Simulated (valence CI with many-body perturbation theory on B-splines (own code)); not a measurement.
**Forbidden lines of Fr46+**

Calculated by valence CI with perturbative core correlation (CI+MBPT): five valence electrons over a frozen Dirac-Fock core [Kr], a basis of 7 s, 7 p, 8 d, 6 f, 4 g, 1 h functions for each j, with the one-electron correlation potential Σ1, the two-electron term Σ2, the three-electron term Σ3, Breit, model QED; selected CI, second order for the rest, scaled by the run's own slope (own B-spline code, finite nucleus).

No measured spectrum was set against this ion. As an estimate, large intervals hold to a few tenths of a per cent, small ones and those within an open d or f shell to about a per cent. Excitations out of the core, of the other parity, are not computed and may begin above about 167 eV (a cautious bound); beyond it only levels of the ground parity were kept, without lifetimes.

Lines 51 to 100 of 120 in falling wavelength, among levels below 167.14 eV, chosen from the decays that carry over 1 % of a level's rate. Wavelengths and rates use the calculated energies. Electric multipoles are in the length gauge, E1 and E2 with the static RPA response of the core. Weak lines are less certain than strong ones. Lines between different terms over intervals too small for the method are left out, as are lines whose strength nearly cancels. The highest levels of a list are the least certain.

Levels are named by their leading jj configuration (3d3/2^4 stands for four electrons in 3d with j = 3/2), which in mixed levels can hold well under half, so a name can repeat and another be missing. Letters in brackets count levels of one name in rising energy.

```tsv
λ vac (nm)	Upper	Lower	Type	A (s⁻¹)	Branch %
29.56	(4d3/2 4d5/2^4) J=7/2 [a]	(4d3/2^2 4d5/2^3) J=5/2 [b]	M1	2.60e+05	16.0
29.47	(4d3/2 4d5/2^4) J=5/2 [a]	(4d3/2^2 4d5/2^3) J=7/2 [a]	M1	3.79e+05	16.1
29.40	(4d3/2 4d5/2^4) J=9/2	(4d3/2^2 4d5/2^3) J=7/2 [b]	M1	1.55e+05	13.5
29.33	(4d3/2^2 4d5/2^3) J=13/2	(4d3/2^3 4d5/2^2) J=11/2	M1	1.19e+05	99.7
29.31	(4d3/2^2 4d5/2^3) J=1/2 [a]	(4d3/2^3 4d5/2^2) J=3/2 [a]	M1	7.42e+05	66.7
29.31	(4d3/2^2 4d5/2^3) J=3/2 [b]	(4d3/2^3 4d5/2^2) J=1/2	M1	5.58e+04	13.8
29.19	(4d3/2^3 4d5/2^2) J=3/2 [a]	(4d3/2^4 4d5/2) J=5/2	M1	7.90e+05	100.0
28.75	(4d3/2 4d5/2^4) J=9/2	(4d3/2^2 4d5/2^3) J=9/2 [b]	M1	4.77e+05	41.5
28.72	(4d3/2 4d5/2^4) J=3/2 [a]	(4d3/2^2 4d5/2^3) J=5/2 [b]	M1	2.29e+05	11.4
28.65	(4d3/2^2 4d5/2^3) J=7/2 [b]	(4d3/2^3 4d5/2^2) J=5/2 [b]	M1	1.62e+04	5.4
28.61	(4d3/2^2 4d5/2^3) J=3/2 [a]	(4d3/2^3 4d5/2^2) J=3/2 [a]	M1	7.20e+05	47.9
28.54	(4d3/2 4d5/2^4) J=5/2 [b]	(4d3/2^2 4d5/2^3) J=3/2 [b]	M1	2.74e+05	21.6
28.45	(4d3/2 4d5/2^4) J=5/2 [b]	(4d3/2^2 4d5/2^3) J=5/2 [c]	M1	5.74e+04	4.5
28.45	(4d3/2 4d5/2^4) J=3/2 [a]	(4d3/2^2 4d5/2^3) J=3/2 [a]	M1	8.11e+05	40.4
28.34	(4d3/2^2 4d5/2^3) J=5/2 [b]	(4d3/2^3 4d5/2^2) J=3/2 [a]	M1	1.20e+05	14.2
28.20	(4d3/2^2 4d5/2^3) J=5/2 [c]	(4d3/2^3 4d5/2^2) J=5/2 [b]	M1	2.74e+04	2.6
28.15	(4d3/2^2 4d5/2^3) J=9/2 [b]	(4d3/2^3 4d5/2^2) J=9/2	M1	5.52e+05	56.7
28.12	(4d3/2^2 4d5/2^3) J=3/2 [b]	(4d3/2^3 4d5/2^2) J=5/2 [b]	M1	2.16e+05	53.6
28.02	(4d3/2 4d5/2^4) J=5/2 [b]	(4d3/2^2 4d5/2^3) J=7/2 [b]	M1	1.98e+04	1.6
28.00	(4d3/2 4d5/2^4) J=11/2	(4d3/2^2 4d5/2^3) J=13/2	M1	1.76e+05	13.9
27.84	(4d3/2^2 4d5/2^3) J=5/2 [b]	(4d3/2^3 4d5/2^2) J=7/2 [a]	M1	2.81e+05	33.4
27.79	(4d3/2 4d5/2^4) J=3/2 [a]	(4d3/2^2 4d5/2^3) J=1/2 [a]	M1	5.79e+05	28.8
27.55	(4d3/2^2 4d5/2^3) J=7/2 [b]	(4d3/2^3 4d5/2^2) J=9/2	M1	1.65e+05	54.8
27.44	(4d3/2^3 4d5/2^2) J=9/2	(4d3/2^4 4d5/2) J=5/2	E2	2.60e+02	51.8
27.43	(4d3/2 4d5/2^4) J=7/2 [a]	(4d3/2^2 4d5/2^3) J=9/2 [a]	M1	5.32e+05	32.8
27.40	(4d3/2^2 4d5/2^3) J=1/2 [b]	(4d3/2^3 4d5/2^2) J=1/2	M1	3.50e+05	46.5
27.27	(4d3/2^2 4d5/2^3) J=7/2 [c]	(4d3/2^3 4d5/2^2) J=7/2 [b]	M1	2.09e+05	40.0
27.25	(4d3/2^2 4d5/2^3) J=7/2 [a]	(4d3/2^3 4d5/2^2) J=5/2 [a]	M1	2.20e+05	24.8
26.76	(4d3/2^2 4d5/2^3) J=9/2 [b]	(4d3/2^3 4d5/2^2) J=11/2	M1	1.82e+05	18.7
26.69	(4d3/2 4d5/2^4) J=5/2 [a]	(4d3/2^2 4d5/2^3) J=5/2 [a]	M1	1.78e+06	75.5
26.67	(4d3/2 4d5/2^4) J=11/2	(4d3/2^2 4d5/2^3) J=9/2 [a]	M1	2.27e+05	17.9
26.58	(4d3/2 4d5/2^4) J=7/2 [a]	(4d3/2^2 4d5/2^3) J=7/2 [a]	M1	4.54e+05	28.0
26.43	(4d3/2^3 4d5/2^2) J=5/2 [b]	(4d3/2^4 4d5/2) J=5/2	M1	9.83e+03	62.2
26.43	(4d3/2^3 4d5/2^2) J=5/2 [b]	(4d3/2^4 4d5/2) J=5/2	E2	1.23e+03	7.8
26.27	(4d3/2 4d5/2^4) J=11/2	(4d3/2^2 4d5/2^3) J=11/2	M1	7.29e+05	57.6
26.11	(4d3/2^2 4d5/2^3) J=7/2 [c]	(4d3/2^3 4d5/2^2) J=5/2 [b]	M1	9.49e+04	18.2
26.08	(4d3/2^2 4d5/2^3) J=9/2 [b]	(4d3/2^3 4d5/2^2) J=7/2 [a]	M1	1.49e+05	15.3
26.03	(4d3/2^2 4d5/2^3) J=3/2 [c]	(4d3/2^3 4d5/2^2) J=3/2 [b]	M1	1.35e+05	45.2
25.71	(4d3/2 4d5/2^4) J=5/2 [b]	(4d3/2^2 4d5/2^3) J=5/2 [b]	M1	3.68e+05	28.9
25.62	(4d3/2^2 4d5/2^3) J=5/2 [c]	(4d3/2^3 4d5/2^2) J=3/2 [a]	M1	1.58e+05	15.2
25.57	(4d3/2^2 4d5/2^3) J=7/2 [b]	(4d3/2^3 4d5/2^2) J=7/2 [a]	M1	1.18e+04	3.9
25.55	(4d3/2^2 4d5/2^3) J=3/2 [b]	(4d3/2^3 4d5/2^2) J=3/2 [a]	M1	1.06e+05	26.2
25.50	(4d3/2 4d5/2^4) J=5/2 [b]	(4d3/2^2 4d5/2^3) J=3/2 [a]	M1	1.19e+05	9.4
25.46	(4d3/2^3 4d5/2^2) J=1/2	(4d3/2^4 4d5/2) J=5/2	E2	8.51e+02	25.7
25.34	(4d3/2^3 4d5/2^2) J=7/2 [b]	(4d3/2^4 4d5/2) J=5/2	M1	1.71e+04	97.5
25.21	(4d3/2^2 4d5/2^3) J=5/2 [c]	(4d3/2^3 4d5/2^2) J=7/2 [a]	M1	3.35e+05	32.3
25.20	(4d3/2^2 4d5/2^3) J=7/2 [c]	(4d3/2^3 4d5/2^2) J=9/2	M1	2.07e+05	39.7
25.10	(4d3/2 4d5/2^4) J=9/2	(4d3/2^2 4d5/2^3) J=9/2 [a]	M1	1.63e+04	1.4
25.03	(4d3/2^2 4d5/2^3) J=9/2 [c]	(4d3/2^3 4d5/2^2) J=7/2 [b]	M1	2.21e+05	77.2
24.90	(4d3/2^2 4d5/2^3) J=3/2 [a]	(4d3/2^3 4d5/2^2) J=5/2 [a]	M1	4.14e+05	27.6
```

Timing: the run behind this took 8.2 min on one thread of Intel Xeon at 2.3 GHz. The host was shared with other jobs.
